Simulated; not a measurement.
The einsteinium ion Es+, configuration [Rn] 5f11 7s1.

Calculated with a radial shooting solver on a logarithmic mesh with Libxc functionals: scalar-relativistic Kohn-Sham, PBE, spin-polarised, spherical densities, finite nucleus; open shells are filled with parallel spins first (spin-orbit coupling, left out, can overturn this in heavy ions); Fermi nuclear charge, rms radius 5.85 fm (estimated from 0.836 A^(1/3) + 0.57 fm).

Energy parts (eV):
total: -919590.68
kinetic: 1117471.45
electron-nucleus: -2360548.92
Hartree: 338179.99
exchange-correlation: -14693.20

Orbitals (lengths in bohr, moments of r in powers of bohr; r(max) is where P^2 peaks):
1s up: occ. 1; eigenvalue (eV) -138993.8; r(max) 0.007065; <r^4> 1.312e-07
1s down: occ. 1; eigenvalue (eV) -138993.8; r(max) 0.007065; <r^4> 1.312e-07
2s up: occ. 1; eigenvalue (eV) -26754.49; r(max) 0.04297; <r^4> 0.00001729
2s down: occ. 1; eigenvalue (eV) -26754.47; r(max) 0.04297; <r^4> 0.00001728
2p up: occ. 3; eigenvalue (eV) -21609.51; r(max) 0.03756; <r^4> 0.00001707
2p down: occ. 3; eigenvalue (eV) -21609.49; r(max) 0.03756; <r^4> 0.00001707
3s up: occ. 1; eigenvalue (eV) -6915.046; r(max) 0.1223; <r^4> 0.0006077
3s down: occ. 1; eigenvalue (eV) -6914.645; r(max) 0.1223; <r^4> 0.0006077
3p up: occ. 3; eigenvalue (eV) -5510.476; r(max) 0.1269; <r^4> 0.0007703
3p down: occ. 3; eigenvalue (eV) -5510.048; r(max) 0.1269; <r^4> 0.0007702
3d up: occ. 5; eigenvalue (eV) -4425.356; r(max) 0.1042; <r^4> 0.0006015
3d down: occ. 5; eigenvalue (eV) -4425.018; r(max) 0.1042; <r^4> 0.0006014
4s up: occ. 1; eigenvalue (eV) -1838.846; r(max) 0.2713; <r^4> 0.01183
4s down: occ. 1; eigenvalue (eV) -1838.588; r(max) 0.2713; <r^4> 0.01183
4p up: occ. 3; eigenvalue (eV) -1381.322; r(max) 0.2936; <r^4> 0.01709
4p down: occ. 3; eigenvalue (eV) -1381.109; r(max) 0.2936; <r^4> 0.01709
4d up: occ. 5; eigenvalue (eV) -968.0219; r(max) 0.2960; <r^4> 0.02104
4d down: occ. 5; eigenvalue (eV) -967.7823; r(max) 0.2961; <r^4> 0.02102
4f up: occ. 7; eigenvalue (eV) -547.4301; r(max) 0.2536; <r^4> 0.02164
4f down: occ. 7; eigenvalue (eV) -547.0462; r(max) 0.2536; <r^4> 0.02161
5s up: occ. 1; eigenvalue (eV) -425.5161; r(max) 0.5534; <r^4> 0.1949
5s down: occ. 1; eigenvalue (eV) -424.3138; r(max) 0.5530; <r^4> 0.1941
5p up: occ. 3; eigenvalue (eV) -279.5027; r(max) 0.6190; <r^4> 0.3301
5p down: occ. 3; eigenvalue (eV) -277.9647; r(max) 0.6185; <r^4> 0.3287
5d up: occ. 5; eigenvalue (eV) -138.9823; r(max) 0.6910; <r^4> 0.6411
5d down: occ. 5; eigenvalue (eV) -137.1863; r(max) 0.6901; <r^4> 0.6398
5f up: occ. 7; eigenvalue (eV) -12.0288; r(max) 0.8472; <r^4> 6.449
5f down: occ. 4; eigenvalue (eV) -10.2723; r(max) 0.8466; <r^4> 7.076
6s up: occ. 1; eigenvalue (eV) -65.3752; r(max) 1.162; <r^4> 4.798
6s down: occ. 1; eigenvalue (eV) -63.7575; r(max) 1.165; <r^4> 4.873
6p up: occ. 3; eigenvalue (eV) -31.8248; r(max) 1.417; <r^4> 13.70
6p down: occ. 3; eigenvalue (eV) -30.5755; r(max) 1.423; <r^4> 13.97
7s up: occ. 1; eigenvalue (eV) -9.8234; r(max) 3.052; <r^4> 288.6
7s down: occ. 0; eigenvalue (eV) -8.8287; r(max) 3.070; <r^4> 285.5

The highest occupied level is 7s up at -9.823 eV. Spin moment in Bohr magnetons: 4.

The calculation behind this needed 0.38 s (wall time) on one thread (processor not recorded).
